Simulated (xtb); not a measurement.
Species: C2H5N3, SMILES `N#CNCN` (charge 0, multiplicity 1).

Problem. Give a relaxed geometry from GFN2-xTB in xtb.

Solution. Several could match; the one computed here: the end point of this relaxation (other conformers can exist; outside a Z-matrix the atoms follow the SMILES, hydrogens last).
Z-matrix (Å, degrees):
```
C
H 1 1.0955
H 1 1.1028 2 108.87
N 1 1.4477 2 107.83 3 -115.96
H 4 1.0123 1 114.32 2 -61.06
C 4 1.3198 5 115.11 1 142.68
N 6 1.1471 5 154.77 4 -173.49
N 1 1.4512 2 108.00 3 124.86
H 8 1.0122 1 111.24 2 -52.32
H 8 1.0153 9 108.42 1 122.02
```
